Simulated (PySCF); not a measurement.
**Telling isomers of C6H5N3O apart by NMR**

[PySCF 2.14.0 with density-fitted response routines: shielding tensors at PBE0/pcSseg-1 (GIAO); GFN2-xTB structure; no relativistic terms; one averaged value for each set of equivalent atoms; single conformer; in vacuum]

δ = σ(ref) − σ, references computed at the same level: TMS for ¹H (31.72 ppm) and ¹³C (186.93 ppm). Where no couplings were computed, multiplicities follow the n + 1 count of equivalent neighbours, and m marks all less simple cases (inequivalent or close neighbours, rings, F or P nearby). Shifts are as computed. Against solution values, carbons near 30 ppm lie about +3 ppm off and those near 130 ppm about +5 ppm (rms about the fit 2.1 ppm; single classes can miss by 10 ppm). Of 1328 compounds with measured shifts, 309 miss one by over three times the rms of a fit or turn the order of signals round; such compounds aren't used in these exercises. Signals without a measured value on file couldn't be tested in this way; 1H shifts scatter by 0.2 ppm about their fit, and single ones miss by 0.5 ppm.

(1) Tabulate the signals of `c1ccn(-c2ncno2)c1`, `COc1cncc(C#N)n1` and their relative energies.

(2) What is the quickest way to tell c1ccn(-c2ncno2)c1 from COc1cncc(C#N)n1?

## Answers

(1) 
```json
{"SMILES": "c1ccn(-c2ncno2)c1", "carbon types": "1×C 5×CH", "δC": "175.3, 162.8, 123.8, 120.3", "δH": "8.30 (s, 1H), 7.62 (m, 2H), 6.69 (m, 2H)", "E rel. (kcal/mol)": "8.8"}
{"SMILES": "COc1cncc(C#N)n1", "carbon types": "3×C 2×CH 1×CH3", "δC": "166.3, 149.0, 142.6, 132.8, 121.2, 56.5", "δH": "8.84 (s, 1H), 8.64 (s, 1H), 4.19 (s, 3H)", "E rel. (kcal/mol)": "0.0"}
```

Energies are electronic energies at PBE0/pcSseg-1 on these geometries, without zero-point or thermal terms, each for the one conformer computed, which needn't be the lowest.

(2) Count the carbon signals: 4 against 6. The first has an aromatic CH at 120.3 ppm, the second a methyl carbon bonded to O (CH3) at 56.5 ppm. Their most deshielded carbons lie at 175.3 and 166.3 ppm. In the proton spectra the most deshielded non-exchanging signals are 8.30 (s, 1H) and 8.84 (s, 1H).

Of two timed runs behind this (PBE0/pcSseg-1 NMR shielding; inputs of 15 atoms), the shorter took 29 s of wall time and the longer 35 s, on one thread of Intel Xeon Platinum 8488C (where recorded). Some hosts were shared, so the times are rough.
